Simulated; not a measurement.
Reactions of C$_{4}$H$_{16}$BNSi$_{2}$ (`BN([SiH2][SiH3])C(C)(C)C`).

Calculated with an electronic-structure code (gas phase, PBE0-D4/def2-TZVP geometries, no zero-point term in ΔE). CCSD(T)/CBS is the MP2 limit (def2-TZVPP, def2-QZVPP) plus CCSD(T) − MP2 in def2-TZVPP, frozen cores. This one scheme is used for every species, atoms too. For atomizations the MP2-based limit and the directly extrapolated one differ by several kJ/mol either way, and by 10 to 25 for some Ge, Se and Sn compounds, so smaller differences from it don't rank the levels. DFT in def2-TZVPP. No spin–orbit coupling; open shells (•) take unrestricted orbitals. Spin–orbit coupling would lower the free atoms: a little for B, C, Si. Bonds to Br, Ge are less sure, by a few kJ/mol each and by 10 to 20 or more in all where they break to atoms, as the def2 sets lack core-valence functions. Scalar relativity is left out up to krypton. Each species was taken in one conformer, which may not be the lowest.

| reaction | ωB97X-V (eV) | PBE0-D4 (eV) | r2SCAN-D4 (eV) | CCSD(T)/CBS(def2) (eV) |
| --- | --- | --- | --- | --- |
| `BN([SiH2][SiH3])C(C)(C)C` + `CO[SiH](Br)O[SiH3]` → `[SiH3]O[SiH](Br)O[SiH3]` + `BN([SiH2]C)C(C)(C)C` | -2.07 | -1.96 | -2.08 | -2.17 |
| `BN([SiH2][SiH3])C(C)(C)C` + `CCC(C)O` → `CCC(C)OC(C)(C)C` + `BN[SiH2][SiH3]` | -0.11 | -0.03 | -0.10 | -0.04 |
| `BN([SiH2][SiH3])C(C)(C)C` → `BN([SiH2]C)[Si](C)(C)C` | -2.54 | -2.53 | -2.67 | -2.60 |
| `BN([SiH2][SiH3])C(C)(C)C` + `COCCO` → `BN([SiH2]C)C(C)(C)C` + `OCCO[SiH3]` | -1.73 | -1.62 | -1.75 | -1.82 |
| `BN([SiH2][SiH3])C(C)(C)C` + CH₄ → `BN([SiH2]C)C(C)(C)C` + SiH₄ | -0.01 | 0.09 | 0.04 | -0.01 |
| `BN([SiH2][SiH3])C(C)(C)C` → `BN[SiH2][SiH3]` + isobutene | 0.76 | 0.77 | 0.67 | 0.70 |
| `BN([SiH2][SiH3])C(C)(C)C` + `C=CN[SiH3]` → `C=CN([SiH3])C(C)(C)C` + `BN[SiH2][SiH3]` | 0.05 | 0.08 | 0.07 | 0.05 |
| `BN([SiH2][SiH3])C(C)(C)C` → `BN([SiH](C)C)[SiH](C)C` | -2.51 | -2.50 | -2.65 | -2.58 |
| `BN([SiH2][SiH3])C(C)(C)C` → B• + 4 C• + 16 H• + N• + 2 Si• | 91.70 | 91.47 | 91.39 | 91.25 |
| `BN([SiH2][SiH3])C(C)(C)C` + `C[BH][GeH2][Cl]` → `[SiH3][BH][GeH2][Cl]` + `BN([SiH2]C)C(C)(C)C` | 0.23 | 0.28 | 0.25 | 0.20 |

Largest T1 diagnostic: 0.014, for B•.

Wall times of runs on species here (5 to 27 atoms): PBE0-D4/def2-TZVPP single point (18 runs), 0.25 to 13 s each on 2 to 5 threads, plus one NVIDIA H100 GPU for 8 of the runs; PBE0-D4/def2-TZVP vibrational analysis (7 runs), 1.7 s to 6.1 min each on 2 to 4 threads, plus one NVIDIA H100 GPU for one of the runs. They ran on various AMD EPYC, Arm Neoverse and Intel Xeon processors (where recorded). Some hosts and some GPUs were shared with other jobs. The program was a development build.
